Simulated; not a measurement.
Cost against result

Saddle point of C₃H₁₁ClSi, singlet (C₃H₁₀Si (C[SiH](C)C) + HCl → C₂H₇ClSi (C[SiH](C)Cl) + CH₄; bonds formed: Si1–Cl7, C2–H6; bonds broken: Si1–C2, H6–Cl7), PBE0-D4/def2-TZVP structure:

```
16
angstrom
Si -0.2730 0.1441 -0.5624
C -0.6543 0.3050 1.5992
C -0.3203 -1.7299 -0.4014
C 1.4582 0.5861 -1.0606
H -1.4678 0.4731 -1.3579
H -0.5960 1.2615 0.8440
Cl -0.5070 2.7711 -0.1594
H -0.7927 1.0633 2.3783
H -1.5416 -0.3223 1.5764
H 0.2477 -0.2542 1.8388
H 0.4730 -2.1385 0.2291
H -1.2811 -2.1114 -0.0498
H -0.1673 -2.1214 -1.4145
H 1.9976 -0.2993 -1.4071
H 1.4330 1.3494 -1.8384
H 1.9916 1.0235 -0.2143
```

Barriers are electronic and count from the start structure reached by relaxing down the imaginary mode.

Computed with an electronic-structure code (basis: as named in each row); correlated methods freeze the cores. B3LYP uses VWN-RPA correlation. Extrapolation: Hartree–Fock as exp(−7.88 √X), correlation as X^−2.97.

Times are rough, for one single point on 8 threads of a shared host (Intel Xeon).

The estimate by CCSD(T) at an estimated basis limit (MP2 extrapolated from triple and quadruple zeta, plus CCSD(T) − MP2 in triple zeta) is 1.766 eV.

```csv
method,basis,time (s),barrier (eV),method less estimate
HF,STO-3G,under 1,3.469,1.703
PBE-D4,STO-3G,under 1,2.319,0.553
SPW92,def2-SVP,2,1.351,-0.415
B3LYP-D4,6-31G,2,1.667,-0.100
PBE-D4,def2-SVP,2,1.598,-0.168
PBE0-D4,def2-SVP,2,1.730,-0.036
SPW92,def2-TZVPP,3,1.282,-0.484
PBE-D4,def2-TZVPP,4,1.523,-0.243
BLYP-D4,def2-TZVPP,4,1.667,-0.099
wB97M-V,def2-SVP,6,1.818,0.051
BHLYP-D4,def2-TZVPP,6,1.894,0.128
r2SCAN-D4,def2-TZVPP,7,1.591,-0.175
B3LYP-D4,def2-TZVPP,7,1.761,-0.006
PBE0-D4,def2-TZVPP,8,1.645,-0.122
CAM-B3LYP-D4,def2-TZVPP,8,1.831,0.064
r2SCAN0-D4,def2-TZVPP,10,1.677,-0.090
RPA on PBE,def2-TZVPP,10,1.911,0.144
B97M-V,def2-TZVPP,12,1.773,0.006
B2PLYP,def2-TZVPP,12,1.835,0.069
CCSD(T),def2-SVP,13,2.177,0.410
wB97X-V,def2-TZVPP,13,1.798,0.032
PBE-QIDH,def2-TZVPP,13,1.746,-0.020
wB97M-V,def2-TZVPP,14,1.722,-0.045
MP2,def2-QZVPP,60,1.709,-0.057
CCSD(T),def2-TZVPP,350,1.875,0.109
```

All methods are single points on the PBE0-D4 structures.

T1 diagnostic: at most 0.011.
